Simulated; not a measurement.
Reactions of CH8O2Si2 (`OC[SiH](O)[SiH3]`).

Calculated with an electronic-structure code (gas phase, PBE0-D4/def2-TZVP geometries, no zero-point term in ΔE). CCSD(T)/CBS adds triple-zeta CCSD(T) − MP2 to the extrapolated MP2 energy (def2 sets, frozen cores). This one scheme is used for every species. Functionals use def2-TZVPP. Each species was taken in one conformer, which may not be the lowest.

```
                                                                          reaction  ωB97M-V (eV)  CCSD(T)/CBS(def2) (eV)
                        `OC[SiH](O)[SiH3]` + `N=CS` → `OC[SiH2]O` + `[SiH3]/N=C\S`         -0.46                   -0.44
           `OC[SiH](O)[SiH3]` + `CO[SiH](O)S` → `OC[SiH](O)S` + `CO[SiH](O)[SiH3]`         -0.06                   -0.05
`OC[SiH](O)[SiH3]` + `[CH2]1[NH][AlH]1` → `OC[SiH2][SiH3]` + `[OH][Al]1[CH2][NH]1`         -0.36                   -0.40
                          `OC[SiH](O)[SiH3]` + `CSBO` → `CSBO[SiH3]` + `OC[SiH2]O`         -0.98                   -0.98
               `OC[SiH](O)[SiH3]` + `COB[SiH3]` → `CO[SiH](O)[SiH3]` + `OCB[SiH3]`          0.23                    0.22
           `OC[SiH](O)[SiH3]` + `CO[SiH](N)O` → `CO[Si](N)(O)[SiH3]` + `OC[SiH2]O`          0.01                    0.02
                       `OC[SiH](O)[SiH3]` + `CBNCO` → `CB[SiH](O)[SiH3]` + `OCNCO`          1.86                    1.84
                                          `OC[SiH](O)[SiH3]` → `C[Si](O)(O)[SiH3]`         -2.31                   -2.34
             `OC[SiH](O)[SiH3]` + `N[SiH2]CCl` → `O[SiH]([SiH3])CCl` + `N[SiH2]CO`         -0.07                   -0.07
                  `OC[SiH](O)[SiH3]` + `COC(C)=O` → `COC(=O)CCO` + `O[SiH2][SiH3]`          0.07                    0.06
```

Largest T1 diagnostic: 0.015, for `[SiH3]/N=C\S`.

Wall times of runs on species here (6 to 15 atoms): PBE0-D4/def2-TZVPP single point (26 runs), 1.2 to 8 s each on 2 to 4 threads, plus one NVIDIA H100 GPU for 3 of the runs; CCSD(T)/def2-TZVPP single point (26 runs), 2.4 s to 13 min each on 2 to 4 threads, plus one NVIDIA H100 GPU for 4 of the runs. They ran on various AMD EPYC, Arm Neoverse and Intel Xeon processors (where recorded). Some hosts and some GPUs were shared, and the program was a development build.
